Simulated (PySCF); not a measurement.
C4H6ClF. Atoms are numbered in the order given.

```xyz
12

C      0.3799     2.2901     0.0000
C     -0.2166     0.9228     0.0000
F     -1.5669     0.9528     0.0000
C      0.4233    -0.2704     0.0000
C      1.9006    -0.5062     0.0000
Cl    -0.5444    -1.7310     0.0000
H      0.0379     2.8559     0.8925
H      0.0379     2.8559    -0.8925
H      1.4834     2.2693     0.0000
H      2.2016    -1.0941     0.8923
H      2.4709     0.4412     0.0000
H      2.2016    -1.0941    -0.8923
```

The structure is a stationary point at PBE-D3(BJ)/def2-SVP.

Computed with PySCF with PBE/def2-TZVP.

ESP charges are fitted to the potential on shells at 1.4 to 2.0 van der Waals radii. Atomic charges (e):

```
atom  ESP fit  meta-Löwdin    IAO
----  -------  -----------  -----
C1      -0.47        -0.36  -0.44
C2       0.37         0.25   0.26
F3      -0.20        -0.24  -0.25
C4      -0.07        -0.05  -0.07
C5      -0.52        -0.34  -0.42
Cl6     -0.08        -0.05  -0.03
H7       0.15         0.14   0.16
H8       0.15         0.14   0.16
H9       0.15         0.13   0.16
H10      0.18         0.13   0.16
H11      0.17         0.12   0.15
H12      0.18         0.13   0.16
```

Computed Mayer and Wiberg (Löwdin basis) orders of the bonds:
| bond | Mayer | Wiberg |
|---|---|---|
| C1–C2 | 1.03 | 1.29 |
| C2–F3 | 1.11 | 1.70 |
| C2–C4 | 1.74 | 1.85 |
| C4–C5 | 0.97 | 1.31 |
| C4–Cl6 | 1.04 | 1.63 |
| C1–H7 | 0.94 | 0.88 |
| C1–H8 | 0.94 | 0.88 |
| C1–H9 | 0.96 | 0.88 |
| C5–H10 | 0.95 | 0.88 |
| C5–H11 | 0.96 | 0.88 |
| C5–H12 | 0.95 | 0.88 |
